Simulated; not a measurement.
# Nudged elastic band run: FH7OSi2

input.yaml

```yaml
crystal:
  periodic: [false, false, false]
  atoms:
    - { symbol: Si, position_ang: [0.078133, -0.657871, -1.018739] }
    - { symbol: F, position_ang: [0.678761, 0.763691, -1.635493] }
    - { symbol: H, position_ang: [0.708387, -1.723956, -1.841575] }
    - { symbol: H, position_ang: [-1.381803, -0.67591, -1.268561] }
    - { symbol: Si, position_ang: [0.684281, -0.885247, 1.235498] }
    - { symbol: H, position_ang: [-0.343145, 2.098289, -0.4649] }
    - { symbol: O, position_ang: [-1.034625, 1.900354, 0.169902] }
    - { symbol: H, position_ang: [0.43814, 0.350895, 2.010036] }
    - { symbol: H, position_ang: [-0.109743, -2.008826, 1.804904] }
    - { symbol: H, position_ang: [2.124073, -1.252351, 1.315264] }
    - { symbol: H, position_ang: [-1.842358, 2.090932, -0.306239] }
basis:
  gaussian: { orbitals: cc-pVDZ }
hamiltonian:
  xc: { name: BHLYP }
  dispersion: d4
neb:
  order_check: false
  images: 9
  f_tol: 0.05
  max_iterations: 60
  final_atoms:
    - { symbol: Si, position_ang: [-0.7162567, -0.5573661, -0.715274] }
    - { symbol: F, position_ang: [0.97708541, 2.11757001, 0.51668215] }
    - { symbol: H, position_ang: [-0.2819319, -1.37309525, -1.88146297] }
    - { symbol: H, position_ang: [-2.12693668, -0.91639579, -0.40691668] }
    - { symbol: Si, position_ang: [0.69383832, -0.84086643, 1.13821196] }
    - { symbol: H, position_ang: [0.36879444, 1.94849307, -0.17102936] }
    - { symbol: O, position_ang: [-0.65407263, 1.09435765, -1.14867104] }
    - { symbol: H, position_ang: [0.22074513, -0.04046571, 2.29041804] }
    - { symbol: H, position_ang: [0.59339632, -2.28777945, 1.48535382] }
    - { symbol: H, position_ang: [2.09864208, -0.53106257, 0.78843162] }
    - { symbol: H, position_ang: [-1.17320279, 1.38661057, -1.89564654] }
  initial_path:
    images:
      - { positions_ang: [[0.078133, -0.657871, -1.018739], [0.678761, 0.763691, -1.635493], [0.708387, -1.723956, -1.841575], [-1.381803, -0.67591, -1.268561], [0.684281, -0.885247, 1.235498], [-0.343145, 2.098289, -0.4649], [-1.034625, 1.900354, 0.169902], [0.43814, 0.350895, 2.010036], [-0.109743, -2.008826, 1.804904], [2.124073, -1.252351, 1.315264], [-1.842358, 2.090932, -0.306239]] }
      - { positions_ang: [[0.0049557, -0.59606114, -0.94742953], [0.75049327, 0.84117672, -1.46572848], [0.59453173, -1.4826573, -1.88290918], [-1.43054788, -0.74061597, -1.15657776], [0.6934129, -0.89511854, 1.25236103], [-0.27168878, 2.03270283, -0.50290631], [-1.07068013, 1.81823803, 0.03662608], [0.51825665, 0.3117745, 2.06666703], [-0.08973166, -2.01288462, 1.83570176], [2.11570415, -1.29067114, 1.26654396], [-1.81460497, 2.01411664, -0.50225158]] }
      - { positions_ang: [[-0.06822159, -0.53425128, -0.87612007], [0.82222555, 0.91866243, -1.29596396], [0.48067647, -1.2413586, -1.92424337], [-1.47929277, -0.80532194, -1.04459453], [0.70254481, -0.90499008, 1.26922406], [-0.20023255, 1.96711665, -0.54091261], [-1.10673527, 1.73612206, -0.09664984], [0.5983733, 0.272654, 2.12329805], [-0.06972032, -2.01694324, 1.86649952], [2.1073353, -1.32899128, 1.21782391], [-1.78685193, 1.93730127, -0.69826416]] }
      - { positions_ang: [[-0.14139889, -0.47244142, -0.8048106], [0.89395782, 0.99614815, -1.12619944], [0.3668212, -1.0000599, -1.96557755], [-1.52803765, -0.87002791, -0.93261129], [0.71167671, -0.91486162, 1.28608709], [-0.12877633, 1.90153048, -0.57891892], [-1.1427904, 1.65400609, -0.22992576], [0.67848995, 0.23353349, 2.17992908], [-0.04970898, -2.02100186, 1.89729728], [2.09896645, -1.36731141, 1.16910387], [-1.7590989, 1.86048591, -0.89427675]] }
      - { positions_ang: [[-0.21457618, -0.41063155, -0.73350114], [0.9656901, 1.07363387, -0.95643492], [0.25296593, -0.7587612, -2.00691173], [-1.57678253, -0.93473388, -0.82062805], [0.72080862, -0.92473316, 1.30295012], [-0.0573201, 1.8359443, -0.61692523], [-1.17884554, 1.57189012, -0.36320168], [0.7586066, 0.19441299, 2.2365601], [-0.02969764, -2.02506048, 1.92809505], [2.0905976, -1.40563155, 1.12038382], [-1.73134586, 1.78367054, -1.09028933]] }
      - { positions_ang: [[-0.28775348, -0.34882169, -0.66219167], [1.03742237, 1.15111958, -0.78667041], [0.13911066, -0.5174625, -2.04824592], [-1.62552741, -0.99943985, -0.70864482], [0.72994052, -0.93460469, 1.31981315], [0.01413612, 1.77035813, -0.65493153], [-1.21490067, 1.48977415, -0.4964776], [0.83872325, 0.15529249, 2.29319113], [-0.0096863, -2.0291191, 1.95889281], [2.08222875, -1.44395169, 1.07166378], [-1.70359283, 1.70685518, -1.28630191]] }
      - { positions_ang: [[-0.37345412, -0.39053057, -0.67280814], [1.02535498, 1.34440967, -0.52599989], [0.05490215, -0.68858905, -2.01488933], [-1.72580927, -0.98283104, -0.64829919], [0.72272008, -0.91585704, 1.28349291], [0.08506779, 1.80598511, -0.5581511], [-1.10273506, 1.41069085, -0.62691629], [0.71512763, 0.11614085, 2.29263651], [0.11093023, -2.08085117, 1.86418501], [2.08551142, -1.26137387, 1.01501734], [-1.59751482, 1.64280626, -1.40817084]] }
      - { positions_ang: [[-0.45915476, -0.43223946, -0.6834246], [1.01328759, 1.53769975, -0.26532938], [-0.02930636, -0.8597156, -1.98153274], [-1.82609112, -0.96622223, -0.58795356], [0.71549964, -0.89710939, 1.24717267], [0.15599945, 1.8416121, -0.46137066], [-0.99056946, 1.33160755, -0.75735498], [0.591532, 0.07698921, 2.29208189], [0.23154675, -2.13258324, 1.76947721], [2.08879408, -1.07879604, 0.95837091], [-1.49143681, 1.57875733, -1.53003976]] }
      - { positions_ang: [[-0.54485541, -0.47394834, -0.69404107], [1.00122019, 1.73098984, -0.00465887], [-0.11351487, -1.03084215, -1.94817615], [-1.92637297, -0.94961341, -0.52760794], [0.7082792, -0.87836173, 1.21085243], [0.22693111, 1.87723909, -0.36459023], [-0.87840385, 1.25252425, -0.88779366], [0.46793638, 0.03783757, 2.29152728], [0.35216328, -2.18431531, 1.67476942], [2.09207675, -0.89621822, 0.90172448], [-1.38535881, 1.51470841, -1.65190869]] }
      - { positions_ang: [[-0.63055605, -0.51565722, -0.70465754], [0.9891528, 1.92427992, 0.25601164], [-0.19772339, -1.2019687, -1.91481956], [-2.02665482, -0.9330046, -0.46726231], [0.70105876, -0.85961408, 1.1745322], [0.29786278, 1.91286608, -0.2678098], [-0.76623824, 1.17344095, -1.01823235], [0.34434075, -0.00131407, 2.29097266], [0.4727798, -2.23604738, 1.58006162], [2.09535941, -0.71364039, 0.84507805], [-1.2792808, 1.45065949, -1.77377761]] }
      - { positions_ang: [[-0.7162567, -0.5573661, -0.715274], [0.97708541, 2.11757001, 0.51668215], [-0.2819319, -1.37309525, -1.88146297], [-2.12693668, -0.91639579, -0.40691668], [0.69383832, -0.84086643, 1.13821196], [0.36879444, 1.94849307, -0.17102936], [-0.65407263, 1.09435765, -1.14867104], [0.22074513, -0.04046571, 2.29041804], [0.59339632, -2.28777945, 1.48535382], [2.09864208, -0.53106257, 0.78843162], [-1.17320279, 1.38661057, -1.89564654]] }
```

Launched with:

```bash
$ dft run input.yaml --threads 2 --pin off --max-ram 3072MiB --backend cpu --events-out ev --progress --plain --runs-dir out
```

Output, in part (warnings, iteration lines, the closing report on the highest movable image, with atoms numbered from 0):

```
NEB end point (image 0): max|allowed force component| = 1.609e-2 eV/Å (the criterion of neb.relax_end_points is 1.000e-2)
NEB end point (image 10): max|allowed force component| = 1.153e-2 eV/Å (the criterion of neb.relax_end_points is 1.000e-2)
NEB iter   1: max|band force component| = 6.732e0 eV/Å  barrier→ = 1.8400 eV  barrier← = 1.6502 eV  Δτ_max = 0.2000 Å  (273 SCF iters)
NEB iter   2: max|band force component| = 2.090e0 eV/Å  barrier→ = 1.3857 eV  barrier← = 1.1959 eV  Δτ_max = 0.1938 Å  (262 SCF iters)
NEB iter   3: max|band force component| = 2.068e0 eV/Å  barrier→ = 1.2224 eV  barrier← = 1.0326 eV  Δτ_max = 0.1997 Å  (264 SCF iters)
NEB iter   4: max|band force component| = 1.497e0 eV/Å  barrier→ = 1.1550 eV  barrier← = 0.9652 eV  Δτ_max = 0.2000 Å  (265 SCF iters)
NEB iter   5: max|band force component| = 1.853e0 eV/Å  barrier→ = 1.1816 eV  barrier← = 0.9918 eV  Δτ_max = 0.0831 Å  (263 SCF iters)
NEB iter   6: max|band force component| = 9.425e-1 eV/Å  barrier→ = 1.1170 eV  barrier← = 0.9272 eV  Δτ_max = 0.0998 Å  (265 SCF iters)
NEB iter   7: max|band force component| = 5.553e-1 eV/Å  barrier→ = 1.0347 eV  barrier← = 0.8449 eV  CI = image 4  Δτ_max = 0.2000 Å  (259 SCF iters)
NEB iter   8: max|band force component| = 7.232e-1 eV/Å  barrier→ = 1.2357 eV  barrier← = 1.0459 eV  CI = image 4  Δτ_max = 0.0872 Å  (267 SCF iters)
NEB iter   9: max|band force component| = 7.278e-1 eV/Å  barrier→ = 1.2326 eV  barrier← = 1.0428 eV  CI = image 4  Δτ_max = 0.0444 Å  (267 SCF iters)
NEB iter  10: max|band force component| = 3.168e-1 eV/Å  barrier→ = 1.2210 eV  barrier← = 1.0312 eV  CI = image 4  Δτ_max = 0.0800 Å  (258 SCF iters)
NEB iter  11: max|band force component| = 3.015e-1 eV/Å  barrier→ = 1.2134 eV  barrier← = 1.0236 eV  CI = image 4  Δτ_max = 0.0400 Å  (247 SCF iters)
NEB iter  12: max|band force component| = 1.635e-1 eV/Å  barrier→ = 1.2091 eV  barrier← = 1.0193 eV  CI = image 4  Δτ_max = 0.0402 Å  (249 SCF iters)
NEB iter  13: max|band force component| = 8.667e-2 eV/Å  barrier→ = 1.2084 eV  barrier← = 1.0186 eV  CI = image 4  Δτ_max = 0.0402 Å  (252 SCF iters)
NEB iter  14: max|band force component| = 6.721e-2 eV/Å  barrier→ = 1.2077 eV  barrier← = 1.0179 eV  CI = image 4  Δτ_max = 0.0402 Å  (227 SCF iters)
NEB iter  15: max|band force component| = 3.568e-2 eV/Å  barrier→ = 1.2073 eV  barrier← = 1.0175 eV  CI = image 4  Δτ_max = 0.0000 Å  (452 SCF iters)
Total energy: -20631.30560134 eV, -758.1864964482 hartree
Atom 0 at    -0.366118    -0.299785    -0.663579 Å, force     0.005929     0.002016     0.014552 eV/Å
Atom 1 at     1.115327     1.087923    -0.695543 Å, force    -0.016989    -0.002943     0.001971 eV/Å
Atom 2 at     0.097104    -0.696690    -2.011390 Å, force    -0.004130     0.003106     0.000036 eV/Å
Atom 3 at    -1.761891    -0.865654    -0.615432 Å, force    -0.008970    -0.001297    -0.003394 eV/Å
Atom 4 at     0.725192    -0.959264     1.291583 Å, force    -0.001759    -0.000801    -0.013577 eV/Å
Atom 5 at    -0.003267     1.745881    -0.681292 Å, force    -0.010823     0.014671    -0.007276 eV/Å
Atom 6 at    -1.028986     1.457244    -0.565480 Å, force     0.030869    -0.008570     0.009929 eV/Å
Atom 7 at     0.570353     0.152255     2.267494 Å, force    -0.000467    -0.001437     0.002348 eV/Å
Atom 8 at     0.127236    -2.188619     1.881286 Å, force     0.001995     0.000871    -0.000716 eV/Å
Atom 9 at     2.166866    -1.189591     1.031272 Å, force     0.000635     0.001106     0.004645 eV/Å
Atom 10 at    -1.641715     1.756299    -1.238822 Å, force     0.003710    -0.006723    -0.008518 eV/Å
Dipole moment:    -0.522172     0.249196    -0.263890 e Å
```

The forces met the threshold. A vibrational analysis at the climbing image gives one clearly imaginary mode, 552i cm⁻¹: a first-order saddle point. The orbitals stay closed-shell, which can raise the energy where a bond breaks towards radicals; this wasn't checked here.

Final band (atoms are numbered from 1 in the order of the input):

| image | path coordinate (Å) | energy (kcal/mol) | Si1–F2 (Å) | H6–O7 (Å) | Si1–O7 (Å) |
| --- | --- | --- | --- | --- | --- |
| 0 | 0.00 | 0.0 | 1.66 | 0.96 | 3.03 |
| 1 | 0.81 | 0.9 | 1.66 | 0.96 | 3.10 |
| 2 | 1.61 | 5.1 | 1.67 | 0.96 | 2.94 |
| 3 | 2.41 | 18.5 | 1.72 | 0.96 | 2.33 |
| 4 | 3.22 | 27.8 | 2.03 | 1.07 | 1.88 |
| 5 | 3.74 | 13.5 | 2.43 | 1.43 | 1.76 |
| 6 | 4.26 | 5.9 | 2.89 | 1.63 | 1.72 |
| 7 | 4.78 | 4.9 | 3.12 | 1.66 | 1.71 |
| 8 | 5.31 | 4.6 | 3.26 | 1.66 | 1.71 |
| 9 | 5.83 | 4.4 | 3.36 | 1.65 | 1.71 |
| 10 | 6.35 | 4.4 | 3.40 | 1.65 | 1.71 |

Run time: 2.7 min on 2 threads of AMD EPYC 9R45 96-Core Processor (Zen 5), with other jobs on the host, peak memory 0.23 GiB.
